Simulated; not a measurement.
Geometry optimisation, RKS B3LYP-D4/STO-3G.

Input:

```yaml
crystal:
  periodic: [false, false, false]
  atoms:
    - { symbol: C, position_ang: [-1.5369, -0.5933, -0.1928] }
    - { symbol: C, position_ang: [-0.2138, -0.1041, 0.3332] }
    - { symbol: O, position_ang: [-0.5067, 0.4881, 1.6262] }
    - { symbol: Si, position_ang: [1.1345, -1.5624, 0.3356] }
    - { symbol: Si, position_ang: [0.7199, 1.0665, -0.928] }
    - { symbol: S, position_ang: [-0.4138, 2.9147, -1.0544] }
    - { symbol: H, position_ang: [-2.0187, -1.279, 0.474] }
    - { symbol: H, position_ang: [-1.4902, -0.9804, -1.2099] }
    - { symbol: H, position_ang: [-2.277, 0.3152, -0.2109] }
    - { symbol: H, position_ang: [0.3784, 0.6848, 2.0988] }
    - { symbol: H, position_ang: [0.5191, -2.6704, 1.2076] }
    - { symbol: H, position_ang: [2.3599, -1.1074, 0.9579] }
    - { symbol: H, position_ang: [1.2354, -2.0742, -1.0475] }
    - { symbol: H, position_ang: [0.8074, 0.4843, -2.2459] }
    - { symbol: H, position_ang: [-0.02293, 3.54727, -2.21693] }
    - { symbol: H, position_ang: [-0.7696, 2.9758, 0.2562] }
basis:
  gaussian: { orbitals: STO-3G }
hamiltonian:
  xc: b3lyp
  dispersion: d4
relax:
  f_tol: 0.02
  max_steps: 50
output:
  orbitals: {}
```

Command:

```bash
$ dft run input.yaml --threads 1 --pin off --max-ram 2048MiB --backend cpu --events-out ev --progress --plain --runs-dir out
```

Problem. Where does it end, and by what steps?

Solution. The run converged. Limits of this set-up: minimal basis. After 21 steps the energy has fallen by 5.373 eV; H15 moved furthest, 1.80 Å.

| step | energy less start (eV) | largest force component (eV/Å) | accepted |
| --- | --- | --- | --- |
| 0 | 0.0000 | 4.010 | yes |
| 1 | -2.2357 | 3.098 | yes |
| 2 | -3.4348 | 2.584 | yes |
| 3 | -4.1049 | 2.109 | yes |
| 4 | -4.3769 | 0.905 | yes |
| 5 | -4.4410 | 0.206 | yes |
| 6 | -4.4584 | 0.078 | yes |
| 7 | -4.4657 | 0.167 | yes |
| 8 | -4.4771 | 0.271 | yes |
| 9 | -4.4964 | 0.517 | yes |
| 10 | -4.5518 | 0.626 | yes |
| 11 | -4.6682 | 0.488 | yes |
| 12 | -4.8875 | 0.651 | yes |
| 13 | -5.1191 | 0.669 | yes |
| 14 | -5.1760 | 1.463 | yes |
| 15 | -5.3194 | 0.413 | yes |
| 16 | -5.3517 | 0.296 | yes |
| 17 | -5.3621 | 0.385 | yes |
| 18 | -5.3549 | 0.639 | no |
| 19 | -5.3726 | 0.078 | yes |
| 20 | -5.3732 | 0.035 | yes |
| 21 | -5.3735 | 0.014 | yes |

```xyz
16
Properties=species:S:1:pos:R:3
C -1.498 -0.576 -0.442
C -0.071 -0.059 -0.068
O -0.364 0.899 1.103
Si 1.005 -1.484 0.583
Si 0.866 1.012 -1.501
S -0.586 2.753 -0.925
H -2.011 -1.051 0.412
H -1.418 -1.320 -1.249
H -2.137 0.243 -0.810
H 0.570 1.127 1.465
H 0.288 -2.334 1.507
H 2.146 -0.924 1.272
H 1.467 -2.280 -0.529
H -0.084 0.529 -2.533
H 0.362 3.614 -0.464
H -0.630 1.955 0.362
```

Time of the run: 2 min on 1 thread of Arm Neoverse V1 (shared host), peak memory 0.16 GiB.
